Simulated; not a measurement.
Species: the bohrium ion Bh34+. Configuration: [Kr] 4d10 4f14 5s2 5p(1/2: 1, 3/2: 4) 5d(3/2: 4, 5/2: 2) (not the ground configuration).

Method: Dirac Kohn-Sham, PBE, spin-unpolarised, spherical densities, finite nucleus; Fermi nuclear charge, rms radius 5.97 fm (estimated from 0.836 A^(1/3) + 0.57 fm); computed with a radial shooting solver on a logarithmic mesh with Libxc functionals.

Energy parts (Ry):
part                        energy
total                  -82521.3038
kinetic                112609.1204
electron-nucleus      -217796.9757
Hartree                 23856.5373
exchange-correlation    -1189.9857

Orbitals (lengths in bohr, moments of r in powers of bohr):
| orbital | occ. | eigenvalue (Ry) | <1/r> |
|---|---|---|---|
| 1s1/2 | 2 | -12518.74 | 166.1 |
| 2s1/2 | 2 | -2550.982 | 43.79 |
| 2p1/2 | 2 | -2481.937 | 44.12 |
| 2p3/2 | 4 | -1865.162 | 27.22 |
| 3s1/2 | 2 | -731.4236 | 15.55 |
| 3p1/2 | 2 | -698.3018 | 15.53 |
| 3p3/2 | 4 | -550.4382 | 11.04 |
| 3d3/2 | 4 | -498.6172 | 10.94 |
| 3d5/2 | 6 | -471.9041 | 10.20 |
| 4s1/2 | 2 | -257.0414 | 6.686 |
| 4p1/2 | 2 | -241.1404 | 6.599 |
| 4p3/2 | 4 | -199.1772 | 5.067 |
| 4d3/2 | 4 | -174.3374 | 4.905 |
| 4d5/2 | 6 | -167.1657 | 4.645 |
| 4f5/2 | 6 | -134.7049 | 4.436 |
| 4f7/2 | 8 | -132.5986 | 4.339 |
| 5s1/2 | 2 | -115.3576 | 3.224 |
| 5p1/2 | 1 | -108.2022 | 3.139 |
| 5p3/2 | 4 | -94.84783 | 2.584 |
| 5d3/2 | 4 | -83.92992 | 2.445 |
| 5d5/2 | 2 | -81.67644 | 2.352 |

The highest occupied level is 5d5/2 at -1111.3 eV. The electron density at the nucleus is 2.243e+07 e/bohr^3. Summed over all electrons, <r^2> = 7.257 bohr^2, which gives a Langevin (diamagnetic) susceptibility term of -5.75 x 10^-6 cm^3/mol.

Time and hardware: the run behind this took 0.12 s on one thread (processor not recorded).
